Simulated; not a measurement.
A structure relaxed at r2SCAN-D4/def2-SVP, charge 0, singlet:

```tsv
atom	x (Å)	y (Å)	z (Å)
C1	3.540	4.558	-1.930
C2	2.832	3.643	-1.548
C3	2.006	2.573	-1.099
C4	2.354	1.916	0.092
C5	3.519	2.255	0.862
C6	3.533	1.412	1.934
C7	2.376	0.570	1.803
N8	1.663	0.876	0.668
C9	2.056	-0.439	2.727
C10	2.900	-0.611	3.861
C11	3.622	-0.755	4.832
C12	0.950	-1.292	2.580
C13	0.651	-2.352	3.502
C14	-0.478	-2.961	3.038
C15	-0.852	-2.264	1.838
N16	0.033	-1.250	1.557
C17	-1.974	-2.612	1.068
C18	-2.796	-3.686	1.515
C19	-3.499	-4.604	1.898
C20	-2.318	-1.960	-0.127
C21	-3.442	-2.346	-0.934
C22	-3.456	-1.502	-2.005
C23	-2.341	-0.612	-1.837
N24	-1.641	-0.904	-0.690
C25	-2.026	0.403	-2.756
C26	-2.867	0.574	-3.892
C27	-3.586	0.722	-4.864
C28	-0.913	1.248	-2.615
C29	-0.569	2.257	-3.578
C30	0.560	2.866	-3.114
C31	0.890	2.219	-1.874
N32	-0.010	1.222	-1.579
H33	4.164	5.366	-2.266
H34	4.227	3.037	0.596
H35	4.255	1.346	2.745
H36	4.258	-0.882	5.688
H37	1.244	-2.590	4.383
H38	-1.018	-3.810	3.452
H39	-4.120	-5.413	2.237
H40	-4.118	-3.165	-0.699
H41	-4.147	-1.473	-2.846
H42	-4.222	0.853	-5.721
H43	-1.129	2.456	-4.490
H44	1.134	3.675	-3.560
Mn45	-0.208	0.239	0.192
N46	-1.038	1.196	0.956
```

**Question.** Give its formula, name or SMILES and point group.

**Answer.** MnN tetraethynylporphyrin (C28H12MnN5). Point group C4v (tolerance 0.1 Å).

**Question.** Summarise the bond lengths by kind (pairs closer than 1.2 times the sum of covalent radii, bridged metal pairs left out).

**Answer.** 28 × C–C 1.22 to 1.44 Å; 8 × C–N 1.38 Å; 5 × Mn–N 1.48 to 2.03 Å; 12 × C–H 1.07 to 1.09 Å. The metal has 5 neighbours: N 2.03 Å, N 2.03 Å, N 2.03 Å, N 2.03 Å, N 1.48 Å.

Single mean-field runs in def2-SVP are fitted with def2-universal-jkfit. The restricted singlet is unstable towards broken spin symmetry in Hartree–Fock (as tested in another run); at r2SCAN-D4/def2-SVP this wasn't settled.

The r2SCAN-D4/def2-SVP relaxation behind this (46 atoms in its input) took 62 s on one NVIDIA H100 GPU, with 2 threads of AMD EPYC 7R13. Command: `dft run in.yaml --threads 2 --pin off --events-out ev --progress --plain --max-ram 22528MiB --backend cuda --devices 0, --max-vram 18GiB`. The host and GPU were shared, so the time is rough. The program was a development build.
